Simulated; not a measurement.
Reactions of `BSC(=C)[SiH3]`.

Gas-phase electronic energies from the program, PBE0-D4/def2-TZVP geometries. CBS: MP2 limit from def2 TZ/QZ plus the TZ coupled-cluster correction, frozen cores. This one scheme is used for every species. Functionals use def2-TZVPP. For Ge, Se outer-core shells are correlated without core-valence functions, which leaves a few kJ/mol of doubt a bond. Scalar relativity is left out up to krypton. One conformer a species, not always the lowest. Close contacts that the SMILES don't draw, and that count in the energies: F···B 1.87 Å in `B[SiH2]C(B)F`.

| reaction | HF/CBS(def2) (kJ/mol) | B2PLYP (kJ/mol) | PBE-D4 (kJ/mol) | CCSD(T)/CBS(def2) (kJ/mol) |
| --- | --- | --- | --- | --- |
| `BSC(=C)[SiH3]` + `[CH3][GeH2][F]` → `[CH3][GeH]([F])[SiH3]` + `BSC=C` | -13 | -15 | -21 | -11 |
| `BSC(=C)[SiH3]` + HCl → `BSC(=C)Cl` + SiH₄ | 69 | 63 | 59 | 71 |
| `BSC(=C)[SiH3]` + `C=CNC` → `BN(C)C=C` + `C=C([SiH3])S` | -55 | -53 | -43 | -54 |
| `BSC(=C)[SiH3]` + H₂Se → `C=C([SiH3])[SeH]` + `BS` | -4 | 0 | 5 | 3 |
| `BSC(=C)[SiH3]` + `[OH][GeH3]` → `B[O][GeH3]` + `C=C([SiH3])S` | -61 | -45 | -31 | -38 |
| `BSC(=C)[SiH3]` + `BC(F)[SiH3]` → `B[SiH2]C(B)F` + `C=C([SiH3])S` | 154 | 130 | 115 | 128 |
| `BSC(=C)[SiH3]` + `C[NH][GeH3]` → `BC[NH][GeH3]` + `C=C([SiH3])S` | 120 | 113 | 104 | 116 |
| `BSC(=C)[SiH3]` + `C=C=CCl` → `C=C=C([SiH3])Cl` + `BSC=C` | -20 | -16 | -12 | -12 |

Largest T1 diagnostic: 0.015, for `BS`.

Wall times of runs on species here (2 to 13 atoms): PBE-D4/def2-TZVPP single point (21 runs), 0.25 to 3.6 s each; PBE0-D4/def2-TZVPP single point (21 runs), 0.2 to 6 s each; CCSD(T)/def2-TZVPP single point (21 runs), 0.25 s to 3.7 min each; PBE0-D4/def2-TZVP vibrational analysis (17 runs), 1.5 s to 2.9 min each. They ran on 2 to 4 threads of various AMD EPYC, Arm Neoverse and Intel Xeon processors (where recorded). Some hosts were shared, and the program was a development build.
